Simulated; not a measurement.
The fermium ion Fm4+, 96 electrons, occupied as [Rn] 5f10.

Method: scalar-relativistic Kohn-Sham, r2SCAN, spin-unpolarised, spherical densities, finite nucleus; meta-GGA in the generalised Kohn-Sham scheme; Fermi nuclear charge, rms radius 5.89 fm (estimated from 0.836 A^(1/3) + 0.57 fm); computed with a radial shooting solver on a logarithmic mesh with Libxc functionals.

Energy parts (hartree):
part                       energy
total                 -34693.6102
kinetic                42393.6229
electron-nucleus      -89129.4499
Hartree                12591.0070
exchange-correlation    -548.7902

Orbitals (lengths in bohr, moments of r in powers of bohr; <r^-3> diverges for s and p1/2; r(max) is where P^2 peaks; r(90%) holds 90 % of the orbital's charge):
| orbital | occ. | eigenvalue (hartree) | r(max) | <r^4> | r(90%) | <r^-3> |
|---|---|---|---|---|---|---|
| 1s | 2 | -5246.331 | 0.006917 | 1.240e-07 | 0.0224 | - |
| 2s | 2 | -1016.687 | 0.04224 | 0.00001624 | 0.0790 | - |
| 2p | 6 | -817.4834 | 0.03707 | 0.00001626 | 0.0789 | 68370 |
| 3s | 2 | -265.3064 | 0.1203 | 0.0005700 | 0.191 | - |
| 3p | 6 | -210.8971 | 0.1252 | 0.0007309 | 0.204 | 17180 |
| 3d | 10 | -169.5215 | 0.1029 | 0.0005732 | 0.193 | 1749 |
| 4s | 2 | -72.38871 | 0.2669 | 0.01103 | 0.399 | - |
| 4p | 6 | -54.63109 | 0.2892 | 0.01603 | 0.439 | 4723 |
| 4d | 10 | -38.78403 | 0.2917 | 0.01974 | 0.464 | 446.1 |
| 4f | 14 | -22.78487 | 0.2500 | 0.02011 | 0.467 | 102.7 |
| 5s | 2 | -18.03330 | 0.5442 | 0.1814 | 0.800 | - |
| 5p | 6 | -12.36449 | 0.6085 | 0.3055 | 0.912 | 1206 |
| 5d | 10 | -6.91110 | 0.6767 | 0.5788 | 1.07 | 96.90 |
| 6s | 2 | -3.91453 | 1.132 | 4.006 | 1.74 | - |
| 6p | 6 | -2.51425 | 1.357 | 9.154 | 2.14 | 206.2 |
| 5f | 10 | -1.89622 | 0.8116 | 2.891 | 1.60 | 12.77 |

The highest occupied level is 5f at -51.599 eV. The density falls to 0.001 e/bohr^3 at r = 3.14 bohr. For comparison, the ionisation energy in NIST's Atomic Spectra Database is 55 eV (theoretical). In exact Kohn-Sham theory the highest level is minus the ionisation energy, but local and semilocal functionals leave it too shallow, through self-interaction and a potential that decays too fast; potentials with the right tail come closer. The electron density at the nucleus is 1.368e+07 e/bohr^3 (large components only). Summed over all electrons, <r^2> = 44.43 bohr^2, which gives a Langevin (diamagnetic) susceptibility term of -35.2 x 10^-6 cm^3/mol.

Beside tabulated values, note that spin-unpolarised runs miss the spin-polarisation part of the exchange energy of open shells, and scalar-relativistic runs lack spin-orbit coupling.

Time and hardware: the calculation behind this took 0.18 s of wall time on one thread (processor not recorded).
